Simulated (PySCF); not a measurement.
**Two-component Hartree-Fock for Ds(105+) (darmstadtium, charge +105)**

Start: [He] 2s2 2p1; 2p3/2 filled at m_j = +3/2. Calculated with PySCF 2.14 in an uncontracted even-tempered set (15 s from 130 bohr⁻², ratio 2.4; 14 p from 170 bohr⁻², ratio 2.4; 5 d from 520 bohr⁻², ratio 2.6; 4 f from 780 bohr⁻², ratio 2.6): generalised Hartree-Fock with the X2C-1e Hamiltonian and a Gaussian nucleus; one run each with spin-orbit coupling (SO) screened by Boettger's factors, then bare. This is a chosen level, not necessarily the ground level.

```csv
spinor shell,electrons,"ε, screened SO (eV)","ε, bare SO (eV)",weight of nominal j (bare SO),"rms radius, bare SO (bohr)"
1s1/2,2,-199302.0,-199302.9,1.000,0.0112
2s1/2,2,-51178.5,-51178.8,1.000,0.0446
2p3/2,1,-40344.6,-40307.2,1.000,0.0475
```

```json
{"quantity": "E (hartree)", "screened SO": "-20254.34048", "bare SO": "-20252.96656"}
{"quantity": "M_J", "screened SO": "3/2", "bare SO": "3/2"}
{"quantity": "⟨J²⟩", "screened SO": "3.750", "bare SO": "3.750"}
{"quantity": "⟨L²⟩", "screened SO": "2.000", "bare SO": "2.000"}
{"quantity": "⟨S²⟩", "screened SO": "0.750", "bare SO": "0.750"}
```

Each row is a mean over spinors that exchange with the open shell spreads, by up to 113.76 eV (2s1/2).

Breit and QED terms are absent; they matter most for the inner s and p1/2 levels.

Densities and radii are taken from the X2C orbitals without a picture-change correction, which distorts them close to the nucleus.

Run times: two timed runs behind this took 3.6 s of wall time each, on one thread of Arm Neoverse V2. The hosts were shared with other jobs. Work shared with other runs, such as the integrals, isn't counted.
